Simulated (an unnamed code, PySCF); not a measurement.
HCu (SMILES [CuH]), singlet, at a GFN2-xTB geometry (such geometries of metal compounds can be far from the true shape), with bond 2-1 at 1.4 times its length. Base run: PySCF with CASSCF(2,2)/def2-SVP.

PySCF was given this input:
```python
from pyscf import gto, scf, mcscf
import numpy

mol = gto.Mole()
mol.atom = '''
    Cu   -0.000000   -0.000000   -0.047474
    H     0.000000    0.000000    1.946432
'''
mol.basis = 'def2-svp'
mol.charge = 0
mol.spin = 0
mol.verbose = 4
mol.build()

mf = scf.RHF(mol)
mf.kernel()
mc = mcscf.CASSCF(mf, 2, 2)
mc.fix_spin_(ss=0.0)
mc.kernel()
occ = numpy.linalg.eigvalsh(mc.fcisolver.make_rdm1(mc.ci, mc.ncas, mc.nelecas))[::-1]
ss = mc.fcisolver.spin_square(mc.ci, mc.ncas, mc.nelecas)[0]
print('natural occupations', occ.round(4), ' <S^2>', round(ss, 4))
```

Programs used: unnamed code, PySCF; a row that names a program was run with it.

Variants of this job, named by their change:

```csv
change,ΔE vs base (mEh),natural occupations,<S^2> of the state
base,0.000,1.91 0.09,0.00
orbitals = fixed (CASCI); correction = SC-NEVPT2,…,1.97 0.03,0.00
start = MP2 natural orbitals,0.000,1.91 0.09,0.00
correction = SC-NEVPT2,-367.4,1.91 0.09,0.00
"active space = 2 electrons, 4 orbitals",-5.148,1.91 0.08 0.00 0.00,0.00
"active space = 8 electrons, 9 orbitals",…,…,0.00
code = unnamed,0.002,-,-
orbitals = fixed (CASCI),…,1.97 0.03,0.00
conv_tol = 1e-5,0.000,1.91 0.09,0.00
"code = unnamed; correction = SC-NEVPT2, all electrons",-367.4,-,-
"active space = 4 electrons, 3 orbitals",-0.106,2.00 1.91 0.09,0.00
```

Fill in the missing entries.


- orbitals = fixed (CASCI); correction = SC-NEVPT2, ΔE vs base (mEh): -361.2
- active space = 8 electrons, 9 orbitals, ΔE vs base (mEh): -71.749
- active space = 8 electrons, 9 orbitals, natural occupations: 1.99 1.99 1.98 1.91 0.09 0.01 0.01 0.01 0.01
- orbitals = fixed (CASCI), ΔE vs base (mEh): 19.253

Active orbitals are taken around the Fermi level unless the row says otherwise; CASSCF can end in different local minima, and two programs can end on different orbitals. State-averaged rows give the lowest state.
